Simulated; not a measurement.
Program: an electronic-structure code. Geometries: PBE0-D4/def2-TZVP. ΔE: electronic, gas phase. CBS: MP2 limit from def2 TZ/QZ plus the TZ coupled-cluster correction, frozen cores. DFT in def2-TZVPP. HSE06 is defined as in plane-wave codes. Elements past krypton have def2 core potentials. For Ge, Sn outer-core shells are correlated without core-valence functions, which leaves a few kJ/mol of doubt a bond. Scalar relativity is left out up to krypton. Each species was taken in one conformer, which may not be the lowest.

Reaction (cleavage of the Ge–Sn bond): `[Cl][SnH2][GeH3]` + `CC(O)=S` → `CC(=S)[O][GeH3]` + `[Cl][SnH3]`

```json
{"level": "LDA (SPW92)", "ΔE (kcal/mol)": "15.5", "difference from CCSD(T)/CBS": "2.1"}
{"level": "B97M-V", "ΔE (kcal/mol)": "9.5", "difference from CCSD(T)/CBS": "-3.9"}
{"level": "HSE06-D4", "ΔE (kcal/mol)": "15.3", "difference from CCSD(T)/CBS": "1.9"}
{"level": "BLYP", "ΔE (kcal/mol)": "13.9", "difference from CCSD(T)/CBS": "0.5"}
{"level": "r2SCANh", "ΔE (kcal/mol)": "14.0", "difference from CCSD(T)/CBS": "0.6"}
{"level": "BHLYP", "ΔE (kcal/mol)": "12.5", "difference from CCSD(T)/CBS": "-0.9"}
{"level": "CCSD/def2-TZVPP", "ΔE (kcal/mol)": "11.5", "difference from CCSD(T)/CBS": "-1.9"}
{"level": "HF/def2-QZVPP", "ΔE (kcal/mol)": "9.8", "difference from CCSD(T)/CBS": "-3.6"}
{"level": "SCS-MP2/def2-QZVPP", "ΔE (kcal/mol)": "11.2", "difference from CCSD(T)/CBS": "-2.2"}
{"level": "CCSD/CBS(def2)", "ΔE (kcal/mol)": "13.6", "difference from CCSD(T)/CBS": "0.2"}
{"level": "CCSD(T)/CBS", "ΔE (kcal/mol)": "13.4", "difference from CCSD(T)/CBS": "0"}
```

(1) What do rigid-rotor, harmonic-oscillator terms from PBE0-D4/def2-TZVP frequencies (298.15 K, 1 bar) make of the CCSD(T)/CBS value? (Estimate.)

Largest T1 diagnostic among the species: 0.017.

Answers

(1) The calculation gave: ΔZPE = -2.4 kcal/mol, ΔH = +10.8 kcal/mol, ΔS = -21 J/(mol·K), ΔG = +12.2 kcal/mol.

From BLYP to BHLYP (50 % exact exchange), in def2-TZVPP and without D4, ΔE moves by −1.4 kcal/mol. The D4 term adds −0.9 kcal/mol with B3LYP and −0.5 kcal/mol with PBE0; it sums over pairs of atoms, weighted by their polarisabilities, and B3LYP, whose exchange is more repulsive, gets the larger term.

B3LYP here is the variant with VWN-RPA as its local correlation; programs differ in this.

CCSD(T)/CBS has its own doubt, a few kJ/mol and more with outer-core shells, so smaller differences from it don't rank the levels.

Wall times of runs on species here (5 to 11 atoms): HSE06-D4/def2-TZVPP single point, 1.2 s on 2 threads; PBE0-D4/def2-TZVPP single point (4 runs), 1.1 to 17 s each on 2 to 4 threads; B97M-V/def2-TZVPP single point (4 runs), 2.7 to 14 s each on 2 to 4 threads; MP2/def2-QZVPP single point (4 runs), 4.4 to 69 s each on 2 to 4 threads; CCSD(T)/def2-TZVPP single point (4 runs), 5.5 s to 7.3 min each on 2 to 4 threads; PBE0-D4/def2-TZVP vibrational analysis (4 runs), 15 s to 4.2 min each on 2 to 4 threads. They ran on Arm Neoverse V1 or Intel Xeon at 2.5 GHz (where recorded). Some hosts were shared with other jobs. The program was a development build.
